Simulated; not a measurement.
C$_{2}$H$_{6}$BN, SMILES `CB1CN1`, one more setting.

```yaml
crystal:
  periodic: [false, false, false]
  atoms:
    - {symbol: C, position_ang: [-1.001538, 0.915142, -0.833299]}
    - {symbol: B, position_ang: [0.025874, 0.043260, -0.070731]}
    - {symbol: C, position_ang: [0.448679, -0.947702, 1.064287]}
    - {symbol: N, position_ang: [1.303327, -0.375622, 0.016396]}
    - {symbol: H, position_ang: [-1.825669, 0.294848, -1.198378]}
    - {symbol: H, position_ang: [-1.450973, 1.647476, -0.155806]}
    - {symbol: H, position_ang: [-0.567940, 1.448673, -1.681185]}
    - {symbol: H, position_ang: [0.631864, -0.606688, 2.083797]}
    - {symbol: H, position_ang: [0.245266, -2.016990, 0.998029]}
    - {symbol: H, position_ang: [2.274209, -0.453499, -0.220111]}
basis:
  gaussian: {orbitals: cc-pVTZ, fitting: {mean_field: def2-universal-jkfit}}
hamiltonian: {xc: {name: B2GP-PLYP}}
```

```sh
$ dft run in.yaml --threads 2 --pin off --events-out ev --progress --plain --max-ram 4352MiB
```

Output, abridged:

```
Functional definition: B2GP-PLYP
410 factors; integrals over basis functions are off by at most 9.5e-1 eV
mean field evaluation 1: about -4321.9751 eV, gradient 4.9e1 eV
mean field evaluation 2: about -4321.9748 eV, gradient 4.9e1 eV
mean field evaluation 4: about -4327.0806 eV, gradient 5.0e0 eV
mean field evaluation 8: about -4327.1343 eV, gradient 6.9e-2 eV
mean field evaluation 16: about -4327.1343 eV, gradient 2.2e-6 eV
mean field -4327.13433750 eV, -159.0192538663 hartree, gradient 2.2e-6 eV, S^2 0.000000; 0 other end points of the search recorded, 0 dependent functions left out
4 core orbitals not correlated: weight in the atoms' cores, before any rotation towards them, 1.000 or more for the frozen orbitals, at most 0.000 for the correlated occupied ones
reference -4327.13445463 eV, -159.0192581704 hartree; 11, 11 occupied and 189, 189 virtual orbitals, 410 factors
second order -20.32375137 eV of doubles, -0.00000000 eV of singles
Total energy: -4334.45100512 eV, -159.2881364418 hartree
```

It took 3.1 s on 2 threads of an Arm Neoverse V1 on a shared host, with 0.41 GiB of host memory at the peak.
